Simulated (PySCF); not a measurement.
IK, triplet, at the geometry of the source list (a higher spin typed on purpose: for a closed-shell molecule this is an excited state) (all electrons, no relativity), with bond 2-1 at 1.25 times its length.

Here is a job for PySCF.
```python
from pyscf import gto, scf, dft

mol = gto.M(
    atom='''
K    -1.05890000   -0.75220000   -0.90220000
I     1.58835000    1.12830000    1.35330000
''',
    basis='sto-3g',
    spin=2,
    verbose=4,
)

mf = dft.UKS(mol)
mf.xc = 'b3lyp'
mf.kernel()
mo_i, mo_e, stable_i, stable_e = mf.stability(internal=True, external=False, return_status=True, nroots=6, tol=1e-6)
print('internally stable:', stable_i, ' externally stable:', stable_e)
if not stable_i:
    umf = mf.copy()
    umf.scf_summary = {}
    umf.kernel(umf.make_rdm1(mo_i, mf.mo_occ))
```

### Question
What is the computed number of basis functions (B3LYP/STO-3G (PySCF))?

### Answer
40

### Question
Estimate the HOMO energy that B3LYP/STO-3G returns for this input.

### Answer
-0.09 eV

### Question
Predict the total energy from B3LYP/STO-3G.

### Answer
-7446.5736 Eh

### Question
Predict the dipole moment from B3LYP/STO-3G.

### Answer
1.13 D

### Question
Estimate the <S^2> that B3LYP/STO-3G returns for this input.

### Answer
2.000

### Question
Give the nuclear repulsion energy at the level B3LYP/STO-3G.

### Answer
134.7815 Eh

These values belong to the state on which the SCF converged, which isn't shown to be the lowest.
